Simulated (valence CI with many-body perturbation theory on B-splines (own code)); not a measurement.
Level structure of Fm50+

Calculated by valence CI with perturbative core correlation (CI+MBPT): four valence electrons over a frozen Dirac-Fock core [Kr] 4d10, a basis of 8 s, 8 p, 9 d, 9 f, 6 g, 3 h, 2 i functions for each j, with the one-electron correlation potential Σ1 (screened to all orders), the two-electron term Σ2, the three-electron term Σ3, Breit, model QED; selected single and double excitations, second order for the rest, scaled by the run's own slope (own B-spline code, finite nucleus).

The last digits are not significant, and no measured levels were compared; by estimate large intervals hold to a few tenths of a per cent, small ones and those within an open d or f shell to about a per cent. Core correlation moves these levels by up to 12000 cm⁻¹, and in measured spectra 5 to 20 % of such shifts remained as error; rates that hang on mixing are uncertain with them. Only levels of the ground parity were solved; by the run's estimate the other parity begins above the list, which can be wrong where configurations are misplaced.

Levels 1 to 45 of 62, with energies above the lowest level, (4f5/2^4) J=4. "Leading %" is the weight of the configuration and term that name the level; weights of strongly mixed levels are sums over their largest components and can fall short. In the jj column 3d3/2^4 stands for four electrons in 3d with j = 3/2. Lifetimes count E1, E2, E3, M1 and M2 decay at the calculated energies, and are blank where another channel may lead or the interval is too uncertain; long ones can be off by a factor of two.

```
No.  Configuration  Term   J  E (cm⁻¹)  Leading %  Second component               Leading jj  Lifetime
  1            4f⁴    ⁵I   4         0         40       39 % 4f⁴ ³H           4f5/2^4 (95 %)          
  2            4f⁴    ³F   2     50432         38       17 % 4f⁴ ³D           4f5/2^4 (98 %)    27.1 s
  3            4f⁴    ⁵I   5    154340         69       25 % 4f⁴ ³H     4f5/2^3 4f7/2 (96 %)   7.46 μs
  4            4f⁴    ³P   0    157810         59       29 % 4f⁴ ⁵D           4f5/2^4 (97 %)    137 ms
  5            4f⁴    ⁵I   4    184210         35       20 % 4f⁴ ³G     4f5/2^3 4f7/2 (94 %)   9.12 μs
  6            4f⁴    ⁵F   1    195600         60       34 % 4f⁴ ³D     4f5/2^3 4f7/2 (98 %)   16.3 μs
  7            4f⁴    ³K   6    198690         42       30 % 4f⁴ ⁵I     4f5/2^3 4f7/2 (92 %)    532 μs
  8            4f⁴    ³L   7    207300         37       35 % 4f⁴ ³K     4f5/2^3 4f7/2 (96 %)    105 ms
  9            4f⁴    ³G   3    209590         45       24 % 4f⁴ ⁵F     4f5/2^3 4f7/2 (99 %)   22.1 μs
 10            4f⁴    ³M   8    212910         33       26 % 4f⁴ ¹L     4f5/2^3 4f7/2 (98 %)    690 ms
 11            4f⁴    ⁵G   2    213030         40       16 % 4f⁴ ³D     4f5/2^3 4f7/2 (98 %)   17.2 μs
 12            4f⁴    ⁵G   3    219500         38       31 % 4f⁴ ³F     4f5/2^3 4f7/2 (99 %)   7.22 μs
 13            4f⁴    ³P   2    230780         30       21 % 4f⁴ ⁵S     4f5/2^3 4f7/2 (95 %)   45.1 μs
 14            4f⁴    ³G   5    250330         24       24 % 4f⁴ ³I     4f5/2^3 4f7/2 (95 %)   71.5 μs
 15            4f⁴    ³F   4    280180         28       23 % 4f⁴ ¹G     4f5/2^3 4f7/2 (93 %)    102 μs
 16            4f⁴    ⁵D   1    302750         61       39 % 4f⁴ ³P     4f5/2^3 4f7/2 (98 %)   11.4 μs
 17            4f⁴    ⁵G   4    321520         23       18 % 4f⁴ ³H     4f5/2^3 4f7/2 (82 %)   44.1 μs
 18            4f⁴    ³H   6    327410         30       23 % 4f⁴ ¹I     4f5/2^3 4f7/2 (86 %)   55.2 μs
 19            4f⁴    ⁵I   6    338420         52       30 % 4f⁴ ³K   4f5/2^2 4f7/2^2 (88 %)   4.16 μs
 20            4f⁴    ³G   5    347370         26       21 % 4f⁴ ³H     4f5/2^3 4f7/2 (76 %)   62.2 μs
 21            4f⁴    ⁵D   2    350380         38       15 % 4f⁴ ³F     4f5/2^3 4f7/2 (77 %)   44.4 μs
 22            4f⁴    ⁵D   3    351010         25       25 % 4f⁴ ³F     4f5/2^3 4f7/2 (82 %)   81.7 μs
 23            4f⁴    ⁵I   7    361620         49       34 % 4f⁴ ³L   4f5/2^2 4f7/2^2 (92 %)   7.48 μs
 24            4f⁴    ³M   8    373270         39       30 % 4f⁴ ³K   4f5/2^2 4f7/2^2 (94 %)   8.49 μs
 25            4f⁴    ³H   4    379820         27       20 % 4f⁴ ⁵F   4f5/2^2 4f7/2^2 (96 %)   3.75 μs
 26            4f⁴    ³G   5    383940         18       17 % 4f⁴ ⁵I   4f5/2^2 4f7/2^2 (92 %)   5.16 μs
 27            4f⁴    ⁵F   2    387890         57       32 % 4f⁴ ¹D   4f5/2^2 4f7/2^2 (97 %)   4.71 μs
 28            4f⁴    ³G   3    390980         44       27 % 4f⁴ ⁵F   4f5/2^2 4f7/2^2 (98 %)   5.19 μs
 29            4f⁴    ³P   1    400550         62       25 % 4f⁴ ⁵F   4f5/2^2 4f7/2^2 (98 %)   7.08 μs
 30            4f⁴    ⁵S   2    404590         39       23 % 4f⁴ ¹D   4f5/2^2 4f7/2^2 (90 %)   5.90 μs
 31            4f⁴    ³M   9    406590         72       28 % 4f⁴ ³L  4f5/2^2 4f7/2^2 (100 %)   11.1 μs
 32            4f⁴    ³L   8    410420         61       34 % 4f⁴ ¹L   4f5/2^2 4f7/2^2 (98 %)   21.8 μs
 33            4f⁴    ³F   4    413890         44       18 % 4f⁴ ⁵F   4f5/2^2 4f7/2^2 (96 %)   8.24 μs
 34            4f⁴    ³P   0    419570         90        9 % 4f⁴ ⁵D   4f5/2^2 4f7/2^2 (98 %)   20.1 μs
 35            4f⁴    ³H   5    421440         40       24 % 4f⁴ ³I   4f5/2^2 4f7/2^2 (92 %)   10.5 μs
 36            4f⁴    ³I   6    423660         50       30 % 4f⁴ ³H   4f5/2^2 4f7/2^2 (97 %)   13.0 μs
 37            4f⁴    ³F   2    423780         39       28 % 4f⁴ ⁵G   4f5/2^2 4f7/2^2 (97 %)   4.92 μs
 38            4f⁴    ³I   7    434440         39       32 % 4f⁴ ¹K   4f5/2^2 4f7/2^2 (96 %)          
 39            4f⁴    ³D   3    434540         38       37 % 4f⁴ ³F   4f5/2^2 4f7/2^2 (90 %)   11.8 μs
 40            4f⁴    ⁵G   4    434690         27       20 % 4f⁴ ¹G   4f5/2^2 4f7/2^2 (82 %)   5.23 μs
 41            4f⁴    ¹I   6    441370         33       32 % 4f⁴ ³H   4f5/2^2 4f7/2^2 (90 %)   14.5 μs
 42            4f⁴    ¹N  10    452210         53       47 % 4f⁴ ³M   4f5/2^2 4f7/2^2 (96 %)   1.27 ms
 43            4f⁴    ³H   4    461610         39       27 % 4f⁴ ³F   4f5/2^2 4f7/2^2 (98 %)   8.74 μs
 44            4f⁴    ³K   6    468000         39       32 % 4f⁴ ⁵G   4f5/2^2 4f7/2^2 (93 %)   10.6 μs
 45            4f⁴    ³I   5    469760         29       25 % 4f⁴ ³H   4f5/2^2 4f7/2^2 (84 %)
```

Where two levels of one J and parity lie close, their mixing, g and order are uncertain.

The ionisation energy to 4f³ ⁴I°9/2 of the next ion comes out as 2729.3 eV (NIST: 2680 ± 140 eV (theoretical)). All 62 levels together are meant to be complete up to 574570 cm⁻¹.

Time and hardware: the run behind this took 4.4 min (wall time) on one thread of Intel Xeon at 2.3 GHz. The host was shared, so the time is rough.
